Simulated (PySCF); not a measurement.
PySCF input for ClHSi, SMILES [SiH]Cl (connectivity only; charge and spin as stated), charge +1, multiplicity 2, CAM-B3LYP/def2-TZVPD. Geometry optimised at B3LYP-D3(BJ)/def2-TZVP. The multiplicity is an assumed one; other spin states were not compared. The isomer is the one that the SMILES or the coordinates give; other isomers of the formula were not compared.

```python
import numpy as np
from pyscf import gto, scf, dft, lo
from pyscf.data import radii
from pyscf.prop.polarizability import uks as pol

mol = gto.M(
    atom='''
    Si   -0.11742549    1.01764553    0.00000000
    H     1.18829438    1.76913880    0.00000000
    Cl    0.02680367   -0.94212802    0.00000000
    ''',
    basis='def2-TZVPD',
    charge=1,
    spin=1,
    max_memory=1600,
    verbose=4,
)
mf = dft.UKS(mol, xc='cam-b3lyp').density_fit(auxbasis='def2-universal-jkfit')
mf.grids.level = 3
mf.conv_tol = 1e-10
mf.max_cycle = 100
mf.kernel()
fine, coarse = mf.grids, dft.Grids(mol).set(level=1).build(with_non0tab=True)
for _ in range(3):  # follow internal instabilities
    mf.grids = coarse
    mo, _, stable, _ = mf.stability(return_status=True, nroots=4)
    mf.grids = fine
    if stable:
        break
    mf.kernel(mf.make_rdm1(mo, mf.mo_occ))
mf.analyze()

# [left out here: the lines that compute and print the populations, bond orders and multipoles]
```

Program output:

```
PySCF version 2.14.0

[INPUT] verbose = 4
[INPUT] num. atoms = 3
[INPUT] num. electrons = 31
[INPUT] charge = 1
[INPUT] spin (= nelec alpha-beta = 2S) = 1
[INPUT] symmetry False subgroup None
[INPUT] Mole.unit = angstrom
[INPUT] Symbol           X                Y                Z      unit          X                Y                Z       unit  Magmom
[INPUT]  1 Si    -0.117425490000   1.017645530000   0.000000000000 AA   -0.221902016143   1.923071343588   0.000000000000 Bohr   0.0
[INPUT]  2 H      1.188294380000   1.769138800000   0.000000000000 AA    2.245550933560   3.343187808342   0.000000000000 Bohr   0.0
[INPUT]  3 Cl     0.026803670000  -0.942128020000   0.000000000000 AA    0.050651595433  -1.780363932079   0.000000000000 Bohr   0.0

nuclear repulsion = 72.0588197417205
number of shells = 36
number of NR pGTOs = 152
number of NR cGTOs = 98
basis = def2-TZVPD
ecp = {}


******** <class 'pyscf.df.df_jk.DFUKS'> ********
method = DFUKS
initial guess = minao
damping factor = 0
level_shift factor = 0
DIIS = <class 'pyscf.scf.diis.CDIIS'>
diis_start_cycle = 1
diis_space = 8
diis_damp = 0
SCF conv_tol = 1e-10
SCF conv_tol_grad = None
SCF max_cycles = 100
direct_scf = False
number electrons alpha = 16  beta = 15
XC library pyscf.dft.libxc version 7.1.2
    S. Lehtola, C. Steigemann, M. J. T. Oliveira, and M. A. L. Marques,  SoftwareX 7, 1–5 (2018)
XC functionals = cam-b3lyp
    T. Yanai, D. P. Tew, and N. C. Handy,  Chem. Phys. Lett. 393, 51 (2004)
radial grids:
    Treutler-Ahlrichs [JCP 102, 346 (1995); DOI:10.1063/1.469408] (M4) radial grids

becke partition: Becke, JCP 88, 2547 (1988); DOI:10.1063/1.454033
pruning grids: <function nwchem_prune>
grids dens level: 3
symmetrized grids: False
atomic radii adjust function: <function treutler_atomic_radii_adjust>
small_rho_cutoff = 0
Set gradient conv threshold to 1e-05
tot grids = 47872
******** <class 'pyscf.df.df.DF'> ********
auxbasis = def2-universal-jkfit
[...]
MO #72  energy= 1.66658003815792   | 1.6956628633475    occ= 0 | 0
MO #73  energy= 1.68205203353346   | 1.70302021807197   occ= 0 | 0
MO #74  energy= 1.73249806511851   | 1.73545887475931   occ= 0 | 0
MO #75  energy= 1.74407408533444   | 1.75047068508288   occ= 0 | 0
MO #76  energy= 1.76314247653091   | 1.76520802910721   occ= 0 | 0
MO #77  energy= 1.77657281501886   | 1.78281242547745   occ= 0 | 0
MO #78  energy= 1.81881410230122   | 1.82519003865439   occ= 0 | 0
MO #79  energy= 1.89943565781411   | 1.90422077485157   occ= 0 | 0
MO #80  energy= 1.90280818552986   | 1.90671853329539   occ= 0 | 0
MO #81  energy= 1.98090683521856   | 1.98739303422318   occ= 0 | 0
MO #82  energy= 1.98561302088075   | 1.99491843222704   occ= 0 | 0
MO #83  energy= 2.13643744893957   | 2.13785205199793   occ= 0 | 0
MO #84  energy= 2.1651733677311    | 2.17279176797803   occ= 0 | 0
MO #85  energy= 2.18714247062162   | 2.21306170550555   occ= 0 | 0
MO #86  energy= 2.24894135224263   | 2.2530202561764    occ= 0 | 0
MO #87  energy= 2.31490751665349   | 2.3185427093172    occ= 0 | 0
MO #88  energy= 2.38303734788862   | 2.39410261702745   occ= 0 | 0
MO #89  energy= 2.54464951251941   | 2.57699964912416   occ= 0 | 0
MO #90  energy= 2.77652360170412   | 2.78879741345746   occ= 0 | 0
MO #91  energy= 5.7639943023735    | 5.77072890314556   occ= 0 | 0
MO #92  energy= 5.90487720316204   | 5.92100204755378   occ= 0 | 0
MO #93  energy= 6.11634176811422   | 6.12110531233413   occ= 0 | 0
MO #94  energy= 9.96474506125659   | 9.97224476553779   occ= 0 | 0
MO #95  energy= 10.5819549897051   | 10.582717593289    occ= 0 | 0
MO #96  energy= 10.609360867377    | 10.6131446363348   occ= 0 | 0
MO #97  energy= 11.039664906713    | 11.0432450790885   occ= 0 | 0
MO #98  energy= 24.9228678267102   | 24.9247634961682   occ= 0 | 0

To work with the spin densities directly, `use mulliken_meta_spin()` only printing them here.

 ** Mulliken spin pop alpha/beta on meta-lowdin orthogonal AOs **
 ** Mulliken Spin Density (per AO)  **
spin_pop of  0 Si 1s       -0.00000
spin_pop of  0 Si 2s        0.00001
spin_pop of  0 Si 3s        0.23282
spin_pop of  0 Si 4s        0.00112
spin_pop of  0 Si 5s        0.00007
spin_pop of  0 Si 6s        0.00009
spin_pop of  0 Si 2px       0.00002
spin_pop of  0 Si 2py      -0.00000
spin_pop of  0 Si 2pz      -0.00001
spin_pop of  0 Si 3px       0.41428
spin_pop of  0 Si 3py       0.03568
spin_pop of  0 Si 3pz       0.00958
spin_pop of  0 Si 4px       0.00509
spin_pop of  0 Si 4py       0.00075
spin_pop of  0 Si 4pz       0.00028
spin_pop of  0 Si 5px       0.00005
spin_pop of  0 Si 5py       0.00004
spin_pop of  0 Si 5pz       0.00001
spin_pop of  0 Si 6px       0.00003
spin_pop of  0 Si 6py       0.00000
spin_pop of  0 Si 6pz       0.00000
spin_pop of  0 Si 3dxy      0.00113
spin_pop of  0 Si 3dyz     -0.00029
spin_pop of  0 Si 3dz^2     0.00214
spin_pop of  0 Si 3dxz     -0.00014
spin_pop of  0 Si 3dx2-y2    0.00018
spin_pop of  0 Si 4dxy      0.00053
spin_pop of  0 Si 4dyz     -0.00001
spin_pop of  0 Si 4dz^2     0.00008
spin_pop of  0 Si 4dxz      0.00000
spin_pop of  0 Si 4dx2-y2    0.00005
spin_pop of  0 Si 5dxy      0.00002
spin_pop of  0 Si 5dyz      0.00000
spin_pop of  0 Si 5dz^2     0.00006
spin_pop of  0 Si 5dxz     -0.00000
spin_pop of  0 Si 5dx2-y2    0.00001
spin_pop of  0 Si 4f-3      0.00019
spin_pop of  0 Si 4f-2      0.00000
spin_pop of  0 Si 4f-1      0.00001
spin_pop of  0 Si 4f+0      0.00001
spin_pop of  0 Si 4f+1      0.00005
spin_pop of  0 Si 4f+2     -0.00005
spin_pop of  0 Si 4f+3     -0.00020
spin_pop of  1 H 1s        0.17182
spin_pop of  1 H 2s        0.00090
spin_pop of  1 H 3s        0.00021
spin_pop of  1 H 2px       0.00052
spin_pop of  1 H 2py       0.00039
spin_pop of  1 H 2pz       0.00002
spin_pop of  1 H 3px       0.00007
spin_pop of  1 H 3py       0.00045
spin_pop of  1 H 3pz       0.00004
spin_pop of  2 Cl 1s       -0.00000
spin_pop of  2 Cl 2s       -0.00000
spin_pop of  2 Cl 3s       -0.00001
spin_pop of  2 Cl 4s        0.00011
spin_pop of  2 Cl 5s        0.00007
spin_pop of  2 Cl 6s        0.00003
spin_pop of  2 Cl 2px       0.00000
spin_pop of  2 Cl 2py       0.00000
spin_pop of  2 Cl 2pz      -0.00000
spin_pop of  2 Cl 3px       0.09162
spin_pop of  2 Cl 3py       0.03829
spin_pop of  2 Cl 3pz      -0.00954
spin_pop of  2 Cl 4px       0.00176
spin_pop of  2 Cl 4py       0.00021
spin_pop of  2 Cl 4pz       0.00015
spin_pop of  2 Cl 5px       0.00002
spin_pop of  2 Cl 5py       0.00004
spin_pop of  2 Cl 5pz       0.00000
spin_pop of  2 Cl 6px      -0.00001
spin_pop of  2 Cl 6py       0.00005
spin_pop of  2 Cl 6pz      -0.00000
spin_pop of  2 Cl 7px       0.00001
spin_pop of  2 Cl 7py       0.00004
spin_pop of  2 Cl 7pz       0.00000
spin_pop of  2 Cl 3dxy     -0.00154
spin_pop of  2 Cl 3dyz     -0.00004
spin_pop of  2 Cl 3dz^2    -0.00008
spin_pop of  2 Cl 3dxz      0.00001
spin_pop of  2 Cl 3dx2-y2    0.00022
spin_pop of  2 Cl 4dxy      0.00031
spin_pop of  2 Cl 4dyz     -0.00004
spin_pop of  2 Cl 4dz^2     0.00006
spin_pop of  2 Cl 4dxz      0.00000
spin_pop of  2 Cl 4dx2-y2   -0.00001
spin_pop of  2 Cl 5dxy      0.00003
spin_pop of  2 Cl 5dyz      0.00000
spin_pop of  2 Cl 5dz^2     0.00002
spin_pop of  2 Cl 5dxz     -0.00000
spin_pop of  2 Cl 5dx2-y2    0.00004
spin_pop of  2 Cl 4f-3      0.00002
spin_pop of  2 Cl 4f-2      0.00001
spin_pop of  2 Cl 4f-1      0.00005
spin_pop of  2 Cl 4f+0      0.00002
spin_pop of  2 Cl 4f+1      0.00001
spin_pop of  2 Cl 4f+2     -0.00002
spin_pop of  2 Cl 4f+3     -0.00002
 ** Mulliken Spin Density (per atom)  **
spin density of  0 Si =      0.70369
spin density of  1 H =      0.17442
spin density of  2 Cl =      0.12189
 ** Mulliken pop alpha/beta on meta-lowdin orthogonal AOs **
 ** Mulliken pop       alpha | beta **
pop of  0 Si 1s        0.99999 | 0.99999
pop of  0 Si 2s        0.99982 | 0.99981
pop of  0 Si 3s        0.80542 | 0.57259
pop of  0 Si 4s        0.00588 | 0.00476
pop of  0 Si 5s        0.00041 | 0.00034
pop of  0 Si 6s        0.00034 | 0.00025
pop of  0 Si 2px       0.99994 | 0.99992
pop of  0 Si 2py       0.99993 | 0.99993
pop of  0 Si 2pz       0.99990 | 0.99991
pop of  0 Si 3px       0.58905 | 0.17477
pop of  0 Si 3py       0.32381 | 0.28813
pop of  0 Si 3pz       0.11015 | 0.10057
pop of  0 Si 4px       0.00937 | 0.00428
pop of  0 Si 4py       0.00953 | 0.00878
pop of  0 Si 4pz       0.00236 | 0.00208
pop of  0 Si 5px       0.00016 | 0.00012
pop of  0 Si 5py       0.00070 | 0.00066
pop of  0 Si 5pz       0.00007 | 0.00007
pop of  0 Si 6px       0.00004 | 0.00001
pop of  0 Si 6py       0.00003 | 0.00003
pop of  0 Si 6pz       0.00001 | 0.00000
pop of  0 Si 3dxy      0.00818 | 0.00705
pop of  0 Si 3dyz      0.00546 | 0.00575
pop of  0 Si 3dz^2     0.00348 | 0.00134
pop of  0 Si 3dxz      0.00003 | 0.00016
pop of  0 Si 3dx2-y2    0.00504 | 0.00486
pop of  0 Si 4dxy      0.00187 | 0.00134
pop of  0 Si 4dyz      0.00067 | 0.00068
pop of  0 Si 4dz^2     0.00018 | 0.00009
pop of  0 Si 4dxz      0.00000 | 0.00000
pop of  0 Si 4dx2-y2    0.00053 | 0.00048
pop of  0 Si 5dxy      0.00014 | 0.00012
pop of  0 Si 5dyz      0.00011 | 0.00011
pop of  0 Si 5dz^2     0.00016 | 0.00010
pop of  0 Si 5dxz      0.00000 | 0.00000
pop of  0 Si 5dx2-y2    0.00053 | 0.00052
pop of  0 Si 4f-3      0.00081 | 0.00062
pop of  0 Si 4f-2      0.00000 | 0.00000
pop of  0 Si 4f-1      0.00013 | 0.00012
pop of  0 Si 4f+0      0.00024 | 0.00023
pop of  0 Si 4f+1      0.00021 | 0.00016
pop of  0 Si 4f+2      0.00032 | 0.00037
pop of  0 Si 4f+3      0.00043 | 0.00064
pop of  1 H 1s        0.55507 | 0.38325
pop of  1 H 2s        0.00474 | 0.00384
pop of  1 H 3s        0.00049 | 0.00028
pop of  1 H 2px       0.00243 | 0.00191
pop of  1 H 2py       0.00140 | 0.00102
pop of  1 H 2pz       0.00010 | 0.00008
pop of  1 H 3px       0.00036 | 0.00029
pop of  1 H 3py       0.00080 | 0.00035
pop of  1 H 3pz       0.00019 | 0.00015
pop of  2 Cl 1s        0.99999 | 0.99999
pop of  2 Cl 2s        0.99984 | 0.99984
pop of  2 Cl 3s        0.91758 | 0.91759
pop of  2 Cl 4s        0.00094 | 0.00083
pop of  2 Cl 5s        0.00046 | 0.00039
pop of  2 Cl 6s        0.00013 | 0.00010
pop of  2 Cl 2px       0.99996 | 0.99996
pop of  2 Cl 2py       0.99995 | 0.99995
pop of  2 Cl 2pz       0.99996 | 0.99996
pop of  2 Cl 3px       0.96245 | 0.87083
pop of  2 Cl 3py       0.76380 | 0.72552
pop of  2 Cl 3pz       0.87325 | 0.88279
pop of  2 Cl 4px       0.00340 | 0.00163
pop of  2 Cl 4py       0.00347 | 0.00327
pop of  2 Cl 4pz       0.00125 | 0.00111
pop of  2 Cl 5px       0.00026 | 0.00024
pop of  2 Cl 5py       0.00022 | 0.00017
pop of  2 Cl 5pz       0.00022 | 0.00022
pop of  2 Cl 6px       0.00016 | 0.00017
pop of  2 Cl 6py       0.00023 | 0.00018
pop of  2 Cl 6pz       0.00019 | 0.00020
pop of  2 Cl 7px       0.00004 | 0.00003
pop of  2 Cl 7py       0.00024 | 0.00020
pop of  2 Cl 7pz       0.00003 | 0.00003
pop of  2 Cl 3dxy      0.00311 | 0.00465
pop of  2 Cl 3dyz      0.00477 | 0.00481
pop of  2 Cl 3dz^2     0.00224 | 0.00232
pop of  2 Cl 3dxz      0.00003 | 0.00001
pop of  2 Cl 3dx2-y2    0.00741 | 0.00719
pop of  2 Cl 4dxy      0.00076 | 0.00045
pop of  2 Cl 4dyz      0.00033 | 0.00038
pop of  2 Cl 4dz^2     0.00019 | 0.00012
pop of  2 Cl 4dxz      0.00000 | 0.00000
pop of  2 Cl 4dx2-y2    0.00048 | 0.00049
pop of  2 Cl 5dxy      0.00012 | 0.00009
pop of  2 Cl 5dyz      0.00002 | 0.00002
pop of  2 Cl 5dz^2     0.00004 | 0.00002
pop of  2 Cl 5dxz      0.00000 | 0.00000
pop of  2 Cl 5dx2-y2    0.00008 | 0.00004
pop of  2 Cl 4f-3      0.00049 | 0.00047
pop of  2 Cl 4f-2      0.00001 | 0.00000
pop of  2 Cl 4f-1      0.00027 | 0.00022
pop of  2 Cl 4f+0      0.00012 | 0.00010
pop of  2 Cl 4f+1      0.00002 | 0.00001
pop of  2 Cl 4f+2      0.00020 | 0.00022
pop of  2 Cl 4f+3      0.00028 | 0.00031
In total            16.00000 | 15.00000
 [note: PySCF takes these on meta-Lowdin orbitals]
 ** Mulliken atomic charges   ( Nelec_alpha | Nelec_beta ) **
charge of  0Si =      0.93281  (     6.88544      6.18175 )
charge of  1H =      0.04326  (     0.56558      0.39116 )
charge of  2Cl =      0.02392  (     8.54898      8.42709 )

WARN: System has nonzero charge 1; the dipole moment is origin-dependent.
Location of origin: [0. 0. 0.]

Dipole moment(X, Y, Z, Debye):  0.01572,  3.76920, -0.00000
Mulliken charges [0.7557 0.1358 0.1085] spin [0.6738 0.2033 0.1229]
lowdin charges [ 0.6689 -0.0635  0.3946] spin [0.6724 0.1626 0.165 ]
meta_lowdin charges [0.9328 0.0433 0.0239] spin [0.7037 0.1744 0.1219]
bond order Si1-H2: Mayer 0.866, Wiberg (Lowdin) 1.051
bond order Si1-Cl3: Mayer 1.532, Wiberg (Lowdin) 2.668
bond order H2-Cl3: Mayer 0.046, Wiberg (Lowdin) 0.228
dipole / D [ 0.0157  3.7692 -0.    ] traceless quadrupole (Buckingham) / D A [[-4.433   0.3299  0.    ]
 [ 0.3299  7.2895  0.    ]
 [ 0.      0.     -2.8565]]
ESP charges [0.7653 0.084  0.1507]
Isotropic polarizability 33.7296229654
Polarizability anisotropy 15.8409984065
 [note: in bohr^3; PySCF takes this from the diagonal elements only. The xy element is 1.34 in this frame, so the rotation-invariant anisotropy is slightly larger]
```

Self-consistency was reached.
